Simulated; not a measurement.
Species: Hs1.5+. Configuration: [Rn] 5f14 6d5.5 7s1 (fractional occupations, a model configuration).

Calculated with a radial shooting solver on a logarithmic mesh with Libxc functionals: scalar-relativistic Kohn-Sham, BLYP, spin-unpolarised, spherical densities, finite nucleus; Fermi nuclear charge, rms radius 5.97 fm (estimated from 0.836 A^(1/3) + 0.57 fm).

Energy parts (eV):
total: -1157191.72
kinetic: 1486226.94
electron-nucleus: -3041912.53
Hartree: 415839.15
exchange-correlation: -17345.28

Orbitals (lengths in bohr, moments of r in powers of bohr; <r^-3> diverges for s and p1/2):
| orbital | occ. | eigenvalue (eV) | <r^-3> |
|---|---|---|---|
| 1s | 2 | -174150.9 | - |
| 2s | 2 | -34833.37 | - |
| 2p | 6 | -26844.43 | 97460 |
| 3s | 2 | -9243.802 | - |
| 3p | 6 | -7099.778 | 25240 |
| 3d | 10 | -5693.173 | 2338 |
| 4s | 2 | -2588.747 | - |
| 4p | 6 | -1893.793 | 7201 |
| 4d | 10 | -1358.039 | 625.6 |
| 4f | 14 | -845.3094 | 146.4 |
| 5s | 2 | -651.4785 | - |
| 5p | 6 | -422.8691 | 1992 |
| 5d | 10 | -231.6355 | 150.1 |
| 6s | 2 | -118.1152 | - |
| 6p | 6 | -60.5592 | 354.8 |
| 5f | 14 | -56.3591 | 23.39 |
| 7s | 1 | -19.2546 | - |
| 6d | 5.5 | -17.7693 | 13.58 |

The highest occupied level is 6d at -17.769 eV. The electron density at the nucleus is 2.822e+07 e/bohr^3 (large components only).

The calculation behind this took 0.24 s of wall time on one thread (processor not recorded).
